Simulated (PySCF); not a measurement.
System: C3H3, net charge -1, triplet state. 
Coordinates optimised at B3LYP-D3(BJ)/def2-TZVP (unnamed code):
```xyz
6

C      0.7764     0.0035    -0.3005
C     -0.3682     0.7239     0.2261
C     -0.3765    -0.7306     0.1876
H      1.8265    -0.0107     0.0089
H     -1.0002     1.4469    -0.3062
H     -1.0166    -1.4171    -0.3820
```
Charge -1, spin multiplicity 3.

Dispersion corrections to the total energy (kcal/mol) from the dftd3 and dftd4 libraries through PySCF: D3(BJ) without and D4 with the three-body term, each with the damping fitted for the functional named.

```csv
functional,D3(BJ),D4
B2GP-PLYP,-1.09,[?]
B2PLYP,-1.46,[?]
revPBE,[?],-9.01
TPSSh,-2.10,-2.89
TPSS,-2.34,-3.22
HSE06,-1.10,-1.77
HF,-19.14,-10.08
```

Question: Complete the blanks.

Answer: 
- B2GP-PLYP, D4: -0.94
- B2PLYP, D4: -1.63
- revPBE, D3(BJ): -5.14
